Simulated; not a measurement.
CH₅ClNOV, SMILES `[CH3][V](=[NH])([OH])[Cl]`. Total charge 0; spin multiplicity 1.

Cartesian coordinates in Å:
```
C -0.287 -1.213 0.563
V 0.271 0.597 -0.093
N 0.937 0.265 -1.509
O -1.216 1.505 -0.390
Cl 1.657 1.429 1.350
H -0.951 -1.698 -0.153
H 0.617 -1.811 0.699
H -0.792 -1.065 1.522
H 1.423 0.151 -2.388
H -1.660 1.840 0.399
```

Q: What are the harmonic wavenumbers in cm⁻¹ at PBE0-D4/def2-TZVP (finite differences of forces, unscaled)? (An estimate is asked.)

A: The calculation gave: 137, 161, 163, 193, 224, 257, 339, 386, 452, 489, 554, 595, 650, 698, 782, 1105, 1166, 1410, 1419, 3036, 3138, 3165, 3622, 3827.

Q: Is this a minimum?

A: Yes, all 24 modes are real.

Q: Give the ideal-gas thermochemistry at 298.15 K and 1 bar (rigid rotor, harmonic oscillator; point group C1, symmetry number 1).

A: Zero-point energy 167.3 kJ/mol; H(298) − E = 191.4 kJ/mol; entropy 366.2 J/(mol·K), of which translation 169.9, rotation 114.9, vibration 81.4; G(298) − E = 82.2 kJ/mol.

Q: And at 400, 500, 600, 800 and 1000 K?

A: 
| T (K) | H − E (kJ/mol) | S (J/mol/K) | G − E (kJ/mol) |
| --- | --- | --- | --- |
| 400 | 205.2 | 405.8 | 42.8 |
| 500 | 220.1 | 439.1 | 0.6 |
| 600 | 236.1 | 468.2 | -44.8 |
| 800 | 270.2 | 517.2 | -143.5 |
| 1000 | 306.7 | 557.8 | -251.2 |

Q: Rotational constants (cm⁻¹)?

A: 0.1197, 0.0701, 0.06625.

Wall times of runs on this molecule (10 atoms): PBE0-D4/def2-TZVP relaxation, 26 s; PBE0-D4/def2-TZVP vibrational analysis, 1.9 min. They ran on 4 threads of Intel Xeon 6975P-C. The hosts were shared, so the times are rough. The program was a development build.
